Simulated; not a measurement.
C2H5FSSi can be A, `CC1(F)[SiH2]S1`, or B, `C=C(F)[SiH2]S`.

Calculated with an electronic-structure code (gas phase, PBE0-D4/def2-TZVP geometries, no zero-point term in ΔE). CCSD(T)/CBS adds triple-zeta CCSD(T) − MP2 to the extrapolated MP2 energy (def2 sets, frozen cores). DFT in def2-TZVPP. B3LYP here is the variant with VWN-RPA as its local correlation; programs differ in this. One conformer a species, not always the lowest.

A:

```xyz
10

C    -1.009    0.928    0.297
C    -0.280   -0.377    0.229
F    -1.179   -1.418    0.251
Si    1.343   -0.694   -0.622
S     1.093   -0.612    1.456
H    -1.705    1.004   -0.542
H    -0.310    1.763    0.253
H    -1.578    0.999    1.229
H     1.564   -2.009   -1.260
H     2.061    0.416   -1.291
```

B:

Z-matrix (Å, degrees):
```
Si
S 1 2.133
C 1 1.874 2 112.1
H 1 1.484 2 110.4 3 -121.2
H 1 1.481 2 106.2 3 117.7
H 2 1.344 1 94.0 3 67.1
F 3 1.355 1 113.9 2 -63.0
C 3 1.323 1 126.8 2 117.3
H 8 1.084 3 121.7 1 179.6
H 8 1.082 3 119.6 1 -0.5
```

Problem. Which is lower in electronic energy at CCSD(T)/CBS, and by how much? (Best estimate.)

Solution. The program gave: B, by 22.5 kJ/mol.

Problem. Give E(B) − E(A) in kJ/mol with CCSD(T)/def2-TZVPP, ωB97M-V, B3LYP-D4, r2SCAN-D4, HF/def2-TZVPP, B2PLYP, MP2/def2-TZVPP. (An estimate is asked.)

Solution. The calculation gave: CCSD(T)/def2-TZVPP -26.3, ωB97M-V -21.8, B3LYP-D4 -31.3, r2SCAN-D4 -13.2, HF/def2-TZVPP -56.5, B2PLYP -27.9, MP2/def2-TZVPP -13.7. None reverses the order clearly.

Largest T1 diagnostic: 0.013.

In def2-TZVPP, CCSD(T) changes the Hartree–Fock value by +30.2 kJ/mol (the triples alone add +4.6 kJ/mol) and MP2 changes it by +42.8 kJ/mol.

Wall-clock times of runs on species here (10 atoms): PBE0-D4/def2-TZVPP single point (2 runs), 1.1 to 3.3 s each; B97M-V/def2-TZVPP single point, 2.6 s; r2SCAN-D4/def2-TZVPP single point (2 runs), 1.6 to 5.5 s each; wB97M-V/def2-TZVPP single point (2 runs), 3.6 to 12 s each; PBE0-D4/def2-TZVP vibrational analysis, 54 s; CCSD(T)/def2-TZVPP single point (2 runs), 35 s to 2.3 min each. They ran on 4 threads of AMD EPYC 9R45 or Arm Neoverse V1. The hosts were shared, so the times are rough. The program was a development build.
